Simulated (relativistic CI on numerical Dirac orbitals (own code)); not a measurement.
**Electric-dipole lines of Db LXXXIV**

Method of calculation: Dirac-Coulomb-Breit CI, KLI orbitals optimised for each configuration, a model potential for QED, unscaled Slater integrals (own radial code, finite nucleus).

Configurations in the expansion (outside the closed core [Ne]): 3s²3p⁶3d⁴, 3s²3p⁵3d⁵, 3s²3p⁴3d⁶, 3s3p⁶3d⁵, 3p⁶3d⁶, 3s3p⁵3d⁶, 3s²3p⁶3d³4s, 3s²3p⁶3d³4p, 3s²3p⁶3d³4d, 3s²3p⁵3d⁴4s, 3s²3p⁶3d³4f, 3s²3p⁶3d²4s², 3s²3p⁶3d²4s4p, 3s²3p⁶3d²4s4d, 3s²3p⁶3d³5s, 3s²3p⁶3d²4p². Levels of other configurations are missing.

```tsv
λ vac (Å)	Lower	Upper	A (s⁻¹)	gf	Branching (%)
13.151	3s²3p⁶3d⁴ ³G4 [14]	3s²3p⁵3d⁵ ³G°3 [129]	4.69e+12	8.52e-01	53.7
13.172	3s²3p⁶3d⁴ ³H4 [8]	3s²3p⁵3d⁵ ³G°3 [121]	4.57e+12	8.32e-01	60.4
13.188	3s²3p⁶3d⁴ ⁵D3 [9]	3s²3p⁵3d⁵ ³F°2 [123]	2.75e+12	3.59e-01	43.2
13.214	3s²3p⁶3d⁴ ³F4 [17]	3s²3p⁵3d⁵ ³D°3 [136]	7.95e+12	1.46e+00	93.6
13.214	3s²3p⁶3d⁴ ⁵D3 [25]	3s²3p⁵3d⁵ ³D°2 [173]	5.69e+12	7.45e-01	64.3
13.219	3s²3p⁶3d⁴ ⁵D4 [24]	3s²3p⁵3d⁵ ³G°3 [171]	6.32e+12	1.16e+00	72.2
13.220	3s²3p⁶3d⁴ ⁵D2 [6]	3s²3p⁵3d⁵ ⁵P°1 [116]	7.67e+12	6.03e-01	83.3
13.224	3s²3p⁶3d⁴ ¹I6 [11]	3s²3p⁵3d⁵ ¹H°5 [124]	7.08e+12	2.04e+00	90.6
13.236	3s²3p⁶3d⁴ ¹D2 [4]	3s²3p⁵3d⁵ ³D°1 [68]	7.96e+12	6.27e-01	95.1
13.256	3s²3p⁶3d⁴ ³H6 [26]	3s²3p⁵3d⁵ ³G°5 [174]	8.12e+12	2.35e+00	89.4
13.264	3s²3p⁶3d⁴ ³F3 [5]	3s²3p⁵3d⁵ ³D°2 [69]	7.42e+12	9.79e-01	95.0
13.282	3s²3p⁶3d⁴ ¹G4 [3]	3s²3p⁵3d⁵ ¹G°4 [65]	7.88e+12	1.88e+00	89.9
13.282	3s²3p⁶3d⁴ ⁵D1 [2]	3s²3p⁵3d⁵ ³D°1 [60]	8.08e+12	6.41e-01	98.2
13.284	3s²3p⁵3d⁵ ³F°4 [20]	3s²3p⁴3d⁶ ³F4 [144]	4.97e+12	1.18e+00	64.4
13.295	3s²3p⁶3d⁴ ⁵D3 [9]	3s²3p⁵3d⁵ ³F°2 [118]	3.92e+12	5.19e-01	66.8
13.308	3s²3p⁶3d⁴ ³H5 [10]	3s²3p⁵3d⁵ ³G°4 [119]	6.32e+12	1.51e+00	81.1
13.322	3s²3p⁶3d⁴ ¹G4 [3]	3s²3p⁵3d⁵ ³F°3 [63]	5.79e+12	1.08e+00	77.1
13.347	3s²3p⁶3d⁴ ³F3 [5]	3s²3p⁵3d⁵ ³F°3 [67]	6.03e+12	1.13e+00	79.8
13.357	3s²3p⁶3d⁴ ³G5 [27]	3s²3p⁵3d⁵ ³F°4 [172]	5.72e+12	1.38e+00	76.4
13.382	3s²3p⁶3d⁴ ³P0 [1]	3s²3p⁵3d⁵ ³D°1 [23]	7.18e+12	5.78e-01	99.0
13.389	3s²3p⁶3d⁴ ³G4 [14]	3s²3p⁵3d⁵ ¹F°3 [125]	2.54e+12	4.79e-01	65.6
13.413	3s²3p⁶3d⁴ ¹D2 [4]	3s²3p⁵3d⁵ ³D°2 [66]	6.50e+12	8.76e-01	82.9
13.421	3s²3p⁵3d⁵ ³D°3 [22]	3s²3p⁴3d⁶ ³D3 [146]	5.48e+12	1.04e+00	67.5
13.440	3s²3p⁶3d⁴ ³H4 [8]	3s²3p⁵3d⁵ ³G°4 [113]	1.42e+12	3.47e-01	29.0
13.472	3s²3p⁶3d⁴ ¹G4 [32]	3s²3p⁵3d⁵ ³F°3 [185]	5.69e+12	1.08e+00	70.4
13.506	3s²3p⁶3d⁴ ³H4 [8]	3s²3p⁵3d⁵ ³F°4 [109]	1.67e+12	4.12e-01	47.0
13.540	3s²3p⁶3d⁴ ³H4 [8]	3s²3p⁵3d⁵ ⁵F°3 [106]	2.11e+12	4.06e-01	36.2
13.547	3s²3p⁶3d⁴ ³H5 [10]	3s²3p⁵3d⁵ ³H°5 [111]	5.51e+12	1.67e+00	82.5
13.557	3s²3p⁶3d⁴ ³F4 [17]	3s²3p⁵3d⁵ ³F°4 [132]	5.70e+12	1.41e+00	81.2
13.573	3s²3p⁶3d⁴ ¹I6 [11]	3s²3p⁵3d⁵ ¹I°6 [112]	6.02e+12	2.16e+00	93.0
13.612	3s²3p⁶3d⁴ ⁵D3 [9]	3s²3p⁵3d⁵ ⁵F°3 [106]	2.83e+12	5.50e-01	48.5
13.631	3s²3p⁶3d⁴ ³H4 [8]	3s²3p⁵3d⁵ ³H°4 [104]	2.06e+12	5.16e-01	51.2
13.654	3s²3p⁵3d⁵ ³D°3 [22]	3s²3p⁴3d⁶ ³F4 [144]	2.55e+12	6.42e-01	33.1
13.736	3s²3p⁶3d⁴ ¹G4 [3]	3s²3p⁵3d⁵ ³G°5 [56]	1.64e+12	5.11e-01	97.6
13.762	3s²3p⁶3d⁴ ³G4 [14]	3s²3p⁵3d⁵ ³G°4 [113]	2.33e+12	5.94e-01	47.3
13.776	3s²3p⁵3d⁵ ³D°1 [23]	3s²3p⁴3d⁶ ³D2 [149]	8.50e+12	1.21e+00	71.9
13.794	3s²3p⁶3d⁴ ¹G4 [32]	3s²3p⁵3d⁵ ³F°4 [177]	3.45e+12	8.85e-01	61.3
13.821	3s²3p⁶3d⁴ ³F3 [5]	3s²3p⁵3d⁵ ³G°4 [59]	2.41e+12	6.21e-01	83.5
13.835	3s²3p⁶3d⁴ ⁵D4 [24]	3s²3p⁵3d⁵ ³G°4 [160]	3.36e+12	8.69e-01	83.2
13.856	3s²3p⁶3d⁴ ³G5 [27]	3s²3p⁵3d⁵ ³G°5 [166]	3.77e+12	1.20e+00	88.8
13.905	3s²3p⁵3d⁵ ³F°4 [20]	3s²3p⁴3d⁶ ³G5 [139]	3.17e+12	1.01e+00	95.3
13.917	3s²3p⁶3d⁴ ¹D2 [4]	3s²3p⁵3d⁵ ³G°3 [55]	1.93e+12	3.93e-01	70.1
13.963	3s²3p⁶3d⁴ ³H6 [26]	3s²3p⁵3d⁵ ³H°6 [161]	3.68e+12	1.40e+00	94.2
14.160	3s²3p⁶3d⁴ ¹G4 [3]	3s²3p⁵3d⁵ ³G°5 [51]	1.16e+12	3.84e-01	97.3
14.411	3s²3p⁶3d⁴ ¹I6 [11]	3s²3p⁵3d⁵ ³I°7 [86]	1.15e+12	5.38e-01	97.4
```

Terms are leading LS components. Brackets give the number of a level in order of energy, since labels repeat. The list gives strong lines, with weight on those to low levels, without lines whose two gauges differ by over a factor of 2.5, among the lowest 200 of 2424 levels, so that lines to higher ones, which can be the strongest, are missing. Levels whose partners in the same complex of configurations lie outside the list can be far off, and so can their lines. Rates are taken at the computed energies, electric ones in the length gauge.

At this charge energies of transitions that change n are usually good to better than 1 %, and those within a shell (Δn = 0) to a few per cent.

LS names give the leading component of a level, which can be under half, so a name can repeat, a term be missing and a line seem to break the LS rules.

Time and hardware: the run behind this took 1.6 s of wall time on one thread (processor not recorded).
